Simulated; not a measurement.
Results of a calculation; reference values are marked as such.
All-electron atom: Pr III in [Xe] 4f3.

Code: a radial shooting solver on a logarithmic mesh with Libxc functionals. Model: scalar-relativistic Kohn-Sham, revPBE, spin-polarised, spherical densities, point nucleus; open shells are filled with parallel spins first (spin-orbit coupling, left out, can overturn this in heavy ions).

Energy parts (Ry):
part                       energy
total                 -18474.1223
kinetic                19622.2398
electron-nucleus      -44769.1273
Hartree                 7104.4456
exchange-correlation    -431.6804

Orbitals (lengths in bohr, moments of r in powers of bohr; r(max) is where P^2 peaks; r(90%) holds 90 % of the orbital's charge):
orbital	occ.	eigenvalue (Ry)	r(90%)	<r^4>	<r^2>	r(max)
1s up	1	-3074.543	0.0435	1.645e-06	0.0007894	0.01541
1s down	1	-3074.543	0.0435	1.645e-06	0.0007894	0.01541
2s up	1	-495.3754	0.159	0.0002697	0.01253	0.08724
2s down	1	-495.3753	0.159	0.0002697	0.01253	0.08724
2p up	3	-443.2912	0.147	0.0001981	0.01001	0.07028
2p down	3	-443.2912	0.147	0.0001981	0.01001	0.07028
3s up	1	-107.6017	0.400	0.01086	0.08474	0.2491
3s down	1	-107.5485	0.399	0.01084	0.08468	0.2490
3p up	3	-91.10918	0.405	0.01135	0.08479	0.2439
3p down	3	-91.05614	0.405	0.01133	0.08471	0.2438
3d up	5	-67.97268	0.387	0.009357	0.07219	0.2006
3d down	5	-67.93174	0.386	0.009331	0.07209	0.2005
4s up	1	-22.18084	0.894	0.2785	0.4374	0.5791
4s down	1	-22.02864	0.894	0.2779	0.4370	0.5789
4p up	3	-16.79698	0.960	0.3667	0.4948	0.6047
4p down	3	-16.64257	0.959	0.3661	0.4943	0.6044
4d up	5	-9.10149	1.09	0.6179	0.6146	0.6360
4d down	5	-8.94374	1.09	0.6190	0.6144	0.6355
4f up	3	-1.06398	2.00	8.983	1.726	0.6928
4f down	0	-0.92615	2.12	12.00	1.929	0.6935
5s up	1	-3.84397	2.16	9.420	2.530	1.352
5s down	1	-3.73685	2.18	9.775	2.574	1.360
5p up	3	-2.53963	2.54	18.03	3.435	1.530
5p down	3	-2.45677	2.57	18.98	3.517	1.543

The highest occupied level is 4f up at -14.476 eV. For comparison, the ionisation energy in NIST's Atomic Spectra Database is 21.624 eV (measured). In exact Kohn-Sham theory the highest level is minus the ionisation energy, but local and semilocal functionals leave it too shallow, through self-interaction and a potential that decays too fast; potentials with the right tail come closer. Summed over all electrons, <r^2> = 42.61 bohr^2, which gives a Langevin (diamagnetic) susceptibility term of -33.7 x 10^-6 cm^3/mol. Spin moment in Bohr magnetons: 3. The density falls to 0.001 e/bohr^3 at r = 3.63 bohr.

The run behind this took 0.34 s (wall time) on one thread (processor not recorded).
